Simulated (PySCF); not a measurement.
A mixed set of molecules. Level of theory: TDDFT PBE0/def2-SVPD, vertical, gas phase, core orbitals frozen in the response in PySCF 2.14.0, density-fitted response routines. Geometries: GFN2-xTB; one conformer of each isolated species. Triplets are in the Tamm–Dancoff approximation. Ions are computed without counter-ions or solvent.

Problem. Rank by computed LUMO energy, lowest first.
A. `COc1cc(O)ccn1`
B. `Cc1nccs1`
C. `CC(=C=CC(F)(F)F)C#N`
D. `C[C@H](F)C1CC1`
E. `NC(=O)[C@@H]1C=CC(=O)C1`
F. `C=C1C[C@@]1(C=O)C(N)=O`
G. `COCCOC`
H. `CSC1=CC=CC[CH+]1`

Solution. H (-8.28 eV), C (-1.81 eV), E (-1.66 eV), F (-1.40 eV), B (-0.73 eV), A (-0.46 eV), G (0.71 eV), D (0.88 eV).

```tsv
SMILES	LUMO (eV)	S1 (eV)	first f ≥ 0.01 (nm)	T1 (eV)	f (S1)	S1 mainly
CSC1=CC=CC[CH+]1	-8.28	1.71	726	0.81	0.021	H→L (99%)
CC(=C=CC(F)(F)F)C#N	-1.81	5.39	197	3.89	0.000	H→L+1 (92%)
NC(=O)[C@@H]1C=CC(=O)C1	-1.66	3.74	246	3.27	0.000	H→L (96%)
C=C1C[C@@]1(C=O)C(N)=O	-1.40	4.45	239	3.88	0.002	H-2→L (42%)
Cc1nccs1	-0.73	5.42	223	3.73	0.000	H-1→L (99%)
COc1cc(O)ccn1	-0.46	5.34	232	4.11	0.031	H→L (71%)
COCCOC	0.71	7.00	177	6.84	0.019	H→L (83%)
C[C@H](F)C1CC1	0.88	8.16	145	8.02	0.004	H→L (91%)
```

H and L stand for HOMO and LUMO.

Timing: 8 timed runs behind this (TDDFT PBE0/def2-SVPD; inputs of 11 to 17 atoms) took 20 s to 1.9 min of wall time each (median 49 s), on one thread of various AMD EPYC, Arm Neoverse and Intel Xeon processors (where recorded). Some hosts were shared with other jobs.
